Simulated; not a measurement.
# Nudged elastic band run: Si16F, charge -1

input.yaml

```yaml
crystal:
  lattice:
    - [0.0, 5.43, 5.43]
    - [5.43, 0.0, 5.43]
    - [5.43, 5.43, 0.0]
  atoms:
    - { symbol: Si, position: [0.00144881, -0.00092671, 0.00150163] }
    - { symbol: Si, position: [0.12658662, 0.12193784, 0.12630619] }
    - { symbol: Si, position: [0.00066168, -0.00071005, 0.499225] }
    - { symbol: Si, position: [0.12484435, 0.12525837, 0.6252243] }
    - { symbol: Si, position: [0.00042029, 0.50023573, 0.0001726] }
    - { symbol: Si, position: [0.12659682, 0.62638527, 0.12631322] }
    - { symbol: Si, position: [0.00150327, 0.50154345, 0.49899239] }
    - { symbol: Si, position: [0.12658716, 0.62637787, 0.62186545] }
    - { symbol: Si, position: [0.49954106, -0.00064973, 0.00050166] }
    - { symbol: Si, position: [0.62507228, 0.12497375, 0.12556158] }
    - { symbol: Si, position: [0.49908098, -0.00047264, 0.49967562] }
    - { symbol: Si, position: [0.62407586, 0.12398267, 0.62395062] }
    - { symbol: Si, position: [0.49931191, 0.50132674, 0.00133933] }
    - { symbol: Si, position: [0.62214906, 0.62637654, 0.12630537] }
    - { symbol: Si, position: [0.49952606, 0.50054245, 0.49927027] }
    - { symbol: Si, position: [0.62514358, 0.62538312, 0.62501094] }
    - { symbol: F, position: [0.75190622, 0.25102923, 0.75073354] }
total_charge: -1
basis:
  ecutwfc: 500.0
kpoints:
  mp_grid: { grid: [2, 2, 2] }
hamiltonian:
  xc: r2scan
  dispersion: d3bj
  pseudopotentials: { kind: paw, paw: { folder: soft_1 } }
scf:
  occupations: { method: gaussian, width: 0.05 }
  lower_state_search: "off"
neb:
  images: 5
  f_tol: 0.03
  initial_path: idpp
  max_iterations: 11
  final_atoms:
    - { symbol: Si, position: [0.00305627, -0.0008228, -0.00072475] }
    - { symbol: Si, position: [0.1257373, 0.12429143, 0.1243904] }
    - { symbol: Si, position: [0.00014905, -0.0008908, 0.50071755] }
    - { symbol: Si, position: [0.12575137, 0.1241765, 0.62638245] }
    - { symbol: Si, position: [0.00014744, 0.50061843, -0.00078777] }
    - { symbol: Si, position: [0.12575553, 0.62628342, 0.12427352] }
    - { symbol: Si, position: [1.226e-05, 0.5004694, 0.50056672] }
    - { symbol: Si, position: [0.12484959, 0.62508185, 0.62518389] }
    - { symbol: Si, position: [0.49865937, -0.00081729, -0.00071912] }
    - { symbol: Si, position: [0.62473999, 0.12529653, 0.12539926] }
    - { symbol: Si, position: [0.49863729, -0.00084146, 0.50372928] }
    - { symbol: Si, position: [0.6238192, 0.12422326, 0.62637244] }
    - { symbol: Si, position: [0.49863959, 0.50362444, -0.0007411] }
    - { symbol: Si, position: [0.62381741, 0.62627312, 0.12432055] }
    - { symbol: Si, position: [0.49889967, 0.50052794, 0.50062572] }
    - { symbol: Si, position: [0.62370971, 0.62627986, 0.6263831] }
    - { symbol: F, position: [0.8747141, 0.37541023, 0.37547981] }
  order_check: false
```

Launched with:

```bash
$ dft run input.yaml --threads 2 --pin off --max-ram 5120MiB --backend cpu --events-out ev --progress --plain --runs-dir out
```

Output, in part (warnings, iteration lines):

```
NEB end point (image 0): max|allowed force component| = 2.176e-2 eV/Å (the criterion of neb.relax_end_points is 1.000e-2)
NEB end point (image 6): max|allowed force component| = 1.742e-3 eV/Å (the criterion of neb.relax_end_points is 1.000e-2)
NEB iter   1: max|band force component| = 1.051e0 eV/Å  barrier→ = 0.9973 eV  barrier← = 0.9979 eV  Δτ_max = 0.0694 Å  (78 SCF iters)
NEB iter   2: max|band force component| = 2.935e-1 eV/Å  barrier→ = 0.8133 eV  barrier← = 0.8139 eV  CI = image 3  Δτ_max = 0.0403 Å  (35 SCF iters)
NEB iter   3: max|band force component| = 1.939e-1 eV/Å  barrier→ = 0.7953 eV  barrier← = 0.7958 eV  CI = image 3  Δτ_max = 0.0671 Å  (33 SCF iters)
NEB iter   4: max|band force component| = 8.360e-2 eV/Å  barrier→ = 0.7834 eV  barrier← = 0.7840 eV  CI = image 3  Δτ_max = 0.0215 Å  (34 SCF iters)
NEB iter   5: max|band force component| = 4.195e-2 eV/Å  barrier→ = 0.7818 eV  barrier← = 0.7824 eV  CI = image 3  Δτ_max = 0.0195 Å  (30 SCF iters)
NEB iter   6: max|band force component| = 2.159e-2 eV/Å  barrier→ = 0.7817 eV  barrier← = 0.7823 eV  CI = image 3  Δτ_max = 0.0000 Å  (28 SCF iters)
```

It converged. The order of the stationary point at the top wasn't checked. Limits of this set-up: a small cell, in which the defect meets its images, charged cell in a uniform background, uncorrected.

Final band:

| image | path coordinate (Å) | energy (eV) |
| --- | --- | --- |
| 0 | 0.00 | 0.00 |
| 1 | 0.39 | 0.16 |
| 2 | 0.78 | 0.55 |
| 3 | 1.17 | 0.78 |
| 4 | 1.55 | 0.56 |
| 5 | 1.94 | 0.16 |
| 6 | 2.33 | 0.00 |

The run took 16 min on 2 threads of Arm Neoverse V1, on a shared host, peak memory 2.7 GiB.
